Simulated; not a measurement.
Reactions of `C=COCCCC`.

Program: an electronic-structure code. Geometries: PBE0-D4/def2-TZVP. ΔE: electronic, gas phase. CCSD(T)/CBS is the MP2 limit (def2-TZVPP, def2-QZVPP) plus CCSD(T) − MP2 in def2-TZVPP, frozen cores. This one scheme is used for every species. For Se outer-core shells are correlated without core-valence functions, which leaves a few kJ/mol of doubt a bond. Scalar relativity is left out up to krypton. Each species was taken in one conformer, which may not be the lowest.

```tsv
reaction	MP2/CBS(def2) (kJ/mol)
`C=COCCCC` + `CCCO` → `C=COCCC` + `CCCCO`	0
`C=COCCCC` → `CCCCC(C)=O`	-101
`C=COCCCC` + `[AlH2][SeH]` → `C[Se][AlH2]` + `C=COCCC`	9
`C=COCCCC` + `O[SiH2]N[SiH2]Cl` → `CO[SiH2]N[SiH2]Cl` + `C=COCCC`	60
`C=COCCCC` + `CCS` → `CCCSCC` + `C=COC`	8
`C=COCCCC` + `NN` → `CCNN` + `C=COCC`	18
`C=COCCCC` + `[OH][AlH2]` → `C=C[O][AlH2]` + `CCCCO`	28
`C=COCCCC` + CH₄ → `CCCC` + `C=COC`	21
`C=COCCCC` → `CCCC(=O)CC`	-96
`C=COCCCC` → `CCC(=O)C(C)C`	-104
```

(1) Give the CCSD(T)/CBS values in the same order. (Best estimate.)

Largest T1 diagnostic: 0.013, for `C=C[O][AlH2]`.

## Answers

(1) The calculation gave: 0, -97, 11, 54, 12, 16, 24, 20, -92, -99 kJ/mol.

Wall times of runs on species here: PBE0-D4/def2-TZVP vibrational analysis (13 runs), 1.7 s to 3.7 min each. They ran on 2 to 4 threads of various AMD EPYC, Arm Neoverse and Intel Xeon processors (where recorded). Some shared hosts; development build.
